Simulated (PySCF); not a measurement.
Structure problem from calculated spectra and properties.

Formula: C4H4Se2.

| Item | Value |
| --- | --- |
| UV, strongest line | among the 10 lowest singlet transitions: S3 at 4.96 eV (250 nm, f = 0.125) [TDDFT CAM-B3LYP/def2-SVPD] |
| 13C NMR | chemical shifts (computed TMS as zero) by class: 135.3 (4 C) ppm [GIAO PBE0/pcSseg-1] |
| UV, first state | lowest singlet excitation: 3.91 eV (317 nm, f = 0.000) [TDDFT CAM-B3LYP/def2-SVPD] |
| Dipole | 1.10 D [CAM-B3LYP/def2-SVPD] |
| Triplet | lowest triplet excitation (Tamm–Dancoff): 3.35 eV [TDA CAM-B3LYP/def2-SVPD] |
| Rotational structure | rotational constants A, B, C: 3.663, 0.963, 0.809 GHz [PBE0-D3(BJ)/def2-SVP] |
| Couplings | largest of the computed one-bond spin–spin couplings (means over like bonds): 13C–1H +189.1 (×4), 13C–13C +85.3 (×2) Hz [B3LYP/pcJ-1 (pcSseg-1 on Se), spin–dipole term left out] |
| Valence photoelectron | vertical ionisation energy: 7.93 eV [ΔSCF CAM-B3LYP/def2-SVPD] |
| NMR, other nuclei | isotropic shieldings of nuclei other than C and H, by class: 1381 (2 Se) ppm [GIAO PBE0/pcSseg-1] |
| Polarisability | 95.9 au [CAM-B3LYP/def2-SVPD] |

Gas-phase values; electronic properties from PySCF, density fitting. Levels stand in brackets. The structure is a single PBE0-D3(BJ)/def2-SVP conformer in the gas phase; no vibrational or solvent corrections. Relativistic effects, spin–orbit coupling among them, are left out although an element past zinc is present. NMR values are class means; diastereotopic atoms form classes of their own.

**Question.** Give a SMILES that accounts for the data.

**Answer.** Numbering: `[CH:1]1=[CH:2][Se:3][CH:4]=[CH:5][Se:6]1`. 4 carbons fall into 1 class: alkene CH carbon [C1/C2/C4/C5] (135.3 ppm, 4 C). The other shieldings belong to: 1381 ppm, selenium bonded to 2 C [Se3/Se6]. The couplings run between: +189.1 Hz, alkene CH carbon [C1] and its hydrogen (with 3 like pairs); +85.3 Hz, alkene CH carbon [C1] and alkene CH carbon [C2] (with 1 like pair). The first electron is taken from the HOMO, whose largest Löwdin shares are 0.28 on each of 2 atoms of one kind (selenium bonded to 2 C). The optimised geometry has point group C2v and is an asymmetric top. Structure: `[Se]1C=C[Se]C=C1`. Computed isomers that give other values at the same levels: `C=C1[Se]C=C[Se]1` (rotational constant A: 2.863 GHz; this holds for the one conformer computed). The assignments are read from this structure; whether some other isomer fits the data as well wasn't checked. NMR values of atoms bound to Se lack the spin–orbit term that these neighbours bring.

Cost: 5 timed runs behind this (inputs of 10 atoms) took 26 to 67 s of wall time each (median 51 s), on one thread (processor not recorded). Among them: PBE0/pcSseg-1 NMR shielding, 26 s; PBE0-D3(BJ)/def2-SVP geometry optimisation (2 runs), 51 to 59 s each; TDDFT CAM-B3LYP/def2-SVPD, 67 s. Each time covers all that its run computed.
